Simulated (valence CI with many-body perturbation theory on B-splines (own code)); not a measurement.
Energy levels of Fm LXVIII

Calculated by valence CI with perturbative core correlation (CI+MBPT): five valence electrons over a frozen Dirac-Fock core [Ar] 3d10, a basis of 11 s, 11 p, 10 d, 8 f, 5 g, 2 h functions for each j, with the one-electron correlation potential Σ1 (screened to all orders), the two-electron term Σ2, the three-electron term Σ3, Breit, model QED; selected single and double excitations, second order for the rest, scaled by the run's own slope (own B-spline code, finite nucleus).

No measured spectrum was set against this ion. As an estimate, large intervals hold to a few tenths of a per cent, small ones and those within an open d or f shell to about a per cent. Among the levels kept, up to 2100 cm⁻¹ of a level comes from second order outside the variational space, and about a tenth of that is noise between levels of different J, which matters for small intervals.

Levels 46 to 90 of 166, with energies above the lowest level, (4s^2 4p1/2^2 4p3/2) J=3/2. "Leading %" is the weight of the configuration and term that name the level; weights of strongly mixed levels are sums over their largest components and can fall short, so below about 35 % the name and the second component can differ from the true leading terms, or belong to a minority configuration. In the jj column 3d3/2^4 stands for four electrons in 3d with j = 3/2. Lifetimes count E1, E2, E3, M1 and M2 decay at the calculated energies, and are blank where another channel may lead or the interval is too uncertain; long ones can be off by a factor of two.

```csv
No.,Configuration,Term,J,E (eV),Leading %,Lifetime,g,Leading jj
46,4s2.4p.4d2,4G°,7/2,1087.2,46,1.43 ps,1.006,4s^2 4p1/2 4d3/2 4d5/2 (87 %)
47,4s2.4p.4d2,2D°,5/2,1089.8,22,758 fs,1.036,4s^2 4p1/2 4d3/2 4d5/2 (89 %)
48,4s2.4p.4d2,2H°,9/2,1091.0,45,2.87 ps,0.995,4s^2 4p1/2 4d3/2 4d5/2 (79 %)
49,4s2.4p.4d2,4D°,3/2,1094.5,40,684 fs,1.133,4s^2 4p1/2 4d3/2 4d5/2 (95 %)
50,4s2.4p.4d2,4P°,1/2,1096.8,49,676 fs,1.779,4s^2 4p1/2 4d3/2 4d5/2 (98 %)
51,4s2.4p2.4f,4G°,7/2,1112.9,35,163 fs,1.006,4s^2 4p1/2 4p3/2 4f5/2 (64 %)
52,4s2.4p2.4f,4G°,5/2,1112.9,36,455 fs,0.953,4s^2 4p1/2 4p3/2 4f5/2 (82 %)
53,4s2.4p2.4f,2G°,7/2,1113.9,42,171 fs,1.009,4s^2 4p1/2 4p3/2 4f5/2 (69 %)
54,4s2.4p2.4f,4F°,3/2,1115.8,69,806 fs,0.572,4s^2 4p1/2 4p3/2 4f5/2 (96 %)
55,4s2.4p2.4f,2F°,5/2,1116.2,28,103 fs,1.005,4s^2 4p1/2 4p3/2 4f5/2 (51 %)
56,4s2.4p.4d2,2P°,3/2,1125.6,19,73.1 fs,1.176,4s^2 4p1/2 4d3/2 4d5/2 (66 %)
57,4s2.4p2.4f,2H°,9/2,1128.0,38,520 fs,1.027,4s^2 4p1/2 4p3/2 4f5/2 (73 %)
58,4s2.4p2.4f,2F°,5/2,1129.1,30,108 fs,1.065,4s^2 4p1/2 4p3/2 4f5/2 (56 %)
59,4s2.4p2.4f,2D°,3/2,1131.3,36,156 fs,1.086,4s^2 4p1/2 4p3/2 4f5/2 (69 %)
60,4s2.4p2.4f,2P°,1/2,1132.2,63,1.10 ps,0.425,4s^2 4p1/2 4p3/2 4f5/2 (99 %)
61,4s2.4p2.4f,4D°,7/2,1136.0,30,157 fs,1.161,4s^2 4p1/2 4p3/2 4f7/2 (36 %)
62,4s.4p4,4P,3/2,1144.7,79,192 fs,1.560,4s 4p1/2 4p3/2^3 (95 %)
63,4s2.4p2.4f,4F°,9/2,1145.5,44,1.42 ps,1.225,4s^2 4p1/2 4p3/2 4f7/2 (96 %)
64,4s2.4p2.4f,2D°,5/2,1148.5,44,1.58 ps,1.200,4s^2 4p1/2 4p3/2 4f7/2 (97 %)
65,4s2.4p2.4f,2G°,7/2,1148.7,38,360 fs,1.108,4s^2 4p1/2 4p3/2 4f7/2 (70 %)
66,4s2.4p2.4f,2H°,11/2,1151.9,64,1.75 ps,1.145,4s^2 4p1/2 4p3/2 4f7/2 (99 %)
67,4s2.4p2.4f,2F°,7/2,1152.1,68,1.01 ps,1.144,4s^2 4p1/2 4p3/2 4f7/2 (84 %)
68,4s2.4p2.4f,2G°,9/2,1153.2,63,1.71 ps,1.110,4s^2 4p1/2 4p3/2 4f7/2 (86 %)
69,4s.4p2.4d2,4F,3/2,1157.8,43,4.84 ps,0.492,4s 4p1/2^2 4d3/2^2 (98 %)
70,4s.4p4,2D,5/2,1158.6,66,184 fs,1.309,4s 4p1/2 4p3/2^3 (95 %)
71,4s2.4p2.4f,2F°,5/2,1161.3,47,1.16 ps,0.998,4s^2 4p1/2 4p3/2 4f7/2 (95 %)
72,4s2.4p2.4f,2P°,3/2,1162.9,51,1.49 ps,1.128,4s^2 4p1/2 4p3/2 4f7/2 (94 %)
73,4s.4p2.4d2,4F,5/2,1166.2,23,4.20 ps,1.050,4s 4p1/2^2 4d3/2^2 (98 %)
74,4s.4p4,2P,1/2,1175.3,60,80.9 fs,1.358,4s 4p1/2 4p3/2^3 (92 %)
75,4s.4p4,2D,3/2,1176.4,44,81.0 fs,1.076,4s 4p1/2 4p3/2^3 (92 %)
76,4s.4p2.4d2,4P,1/2,1177.5,43,3.31 ps,2.186,4s 4p1/2^2 4d3/2^2 (98 %)
77,4s2.4p.4d2,4D°,7/2,1207.4,34,317 fs,1.224,4s^2 4p1/2 4d5/2^2 (89 %)
78,4s2.4p.4d2,2G°,9/2,1209.1,33,395 fs,1.115,4s^2 4p1/2 4d5/2^2 (92 %)
79,4s2.4p.4d2,2P°,3/2,1210.4,29,365 fs,1.291,4s^2 4p1/2 4d5/2^2 (94 %)
80,4s2.4p.4d2,2F°,5/2,1211.5,39,409 fs,1.078,4s^2 4p1/2 4d5/2^2 (96 %)
81,4s2.4p.4d2,2P°,1/2,1223.7,69,392 fs,0.652,4s^2 4p1/2 4d5/2^2 (98 %)
82,4s2.4p2.4d,2D,3/2,1242.8,29,62.4 fs,1.192,4s^2 4p3/2^2 4d3/2 (90 %)
83,4s2.4p2.4d,2F,5/2,1243.7,26,83.0 fs,1.152,4s^2 4p3/2^2 4d3/2 (95 %)
84,4s2.4p2.4d,2F,7/2,1244.4,42,99.8 fs,1.098,4s^2 4p3/2^2 4d3/2 (98 %)
85,4s2.4p2.4d,4P,1/2,1245.2,48,66.1 fs,1.741,4s^2 4p3/2^2 4d3/2 (93 %)
86,4s2.4p2.4d,2D,3/2,1258.6,70,87.6 fs,0.816,4s^2 4p3/2^2 4d3/2 (97 %)
87,4s.4p2.4d2,4F,7/2,1260.8,25,1.39 ps,1.182,4s 4p1/2^2 4d3/2 4d5/2 (87 %)
88,4s.4p2.4d2,4F,5/2,1263.5,21,1.08 ps,1.192,4s 4p1/2^2 4d3/2 4d5/2 (90 %)
89,4s.4p2.4d2,2G,9/2,1266.6,18,2.79 ps,1.153,4s 4p1/2^2 4d3/2 4d5/2 (73 %)
90,4s.4p2.4d2,4P,3/2,1267.9,28,855 fs,1.532,4s 4p1/2^2 4d3/2 4d5/2 (96 %)
```

Where two levels of one J and parity lie close, their mixing, g and order are uncertain.

Cost: the calculation behind this needed 5 min (wall time) on one thread of Arm Neoverse V2. The host was shared, so the time is rough.
